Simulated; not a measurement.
`F[C@H]1O[Si@H]1[GeH3]` + `O[AsH2]` → `O[AsH][GeH3]` + `FC1O[SiH2]1` at 400 K and 1 bar (cleavage of the Ge–Si bond).

Isolated molecules relaxed with PBE0-D4/def2-TZVP; ΔE leaves out vibrations. CBS: MP2 limit from def2 TZ/QZ plus the TZ coupled-cluster correction, frozen cores. For As, Ge outer-core shells are correlated without core-valence functions, which leaves a few kJ/mol of doubt a bond. Scalar relativity is left out up to krypton. One conformer a species, not always the lowest.

```json
{"species": "`F[C@H]1O[Si@H]1[GeH3]`", "CCSD(T)/CBS energy (Eh)": "-2581.18463", "H − E (kJ/mol)": "179.6", "S (J/(mol·K))": "399.6"}
{"species": "`O[AsH2]`", "CCSD(T)/CBS energy (Eh)": "-2311.97217", "H − E (kJ/mol)": "94.9", "S (J/(mol·K))": "282.5"}
{"species": "`O[AsH][GeH3]`", "CCSD(T)/CBS energy (Eh)": "-4389.29663", "H − E (kJ/mol)": "148.3", "S (J/(mol·K))": "370.8"}
{"species": "`FC1O[SiH2]1`", "CCSD(T)/CBS energy (Eh)": "-503.86425", "H − E (kJ/mol)": "126.2", "S (J/(mol·K))": "307.4"}
```

H − E and S are ideal-gas, rigid-rotor, harmonic terms from PBE0-D4/def2-TZVP, for one conformer and one mirror image of each species. 1 Eh = 2625.50 kJ/mol, R = 8.31446 J/(mol·K).

Q: By hand: ΔE, ΔH, ΔS and ΔG.

A: ΔE = (-4389.29663) + (-503.86425) − (-2581.18463) − (-2311.97217) = -0.00408 Eh = -10.7 kJ/mol. Δ(H − E) = 148.3 + 126.2 − 179.6 − 94.9 = 0.0, so ΔH = -10.7 kJ/mol. ΔS = 370.8 + 307.4 − 399.6 − 282.5 = -3.9 J/(mol·K). ΔG = -10.7 − 400 × (-3.9)/1000 = -9.1 kJ/mol.

Q: By hand: the equilibrium constant, and the temperature at which ΔG would vanish if ΔH and ΔS stayed fixed.

A: log₁₀ K = −ΔG/(RT ln 10) = 1.2. ΔG = 0 at ΔH/ΔS = 2744 K, far beyond where these terms or the molecules hold.

The number of gas molecules stays the same, so ΔS is small and ΔH decides. A doubt of 5 kJ/mol in ΔE shifts log₁₀ K by 0.7 here. Other conformers and mirror images would add mixing entropy, several J/(mol·K) or more a flexible species. These are equilibria of isolated gas molecules and say nothing of rates. Largest T1 diagnostic: 0.015 (customary marks: 0.02 for closed shells, 0.045 for open ones).

Wall-clock times of runs on species here (5 to 10 atoms): PBE0-D4/def2-TZVP relaxation (4 runs), 8 to 77 s each; PBE0-D4/def2-TZVP vibrational analysis (4 runs), 28 s to 3 min each. They ran on 2 to 4 threads of Arm Neoverse V1 (where recorded). Some hosts were shared with other jobs. The program was a development build.
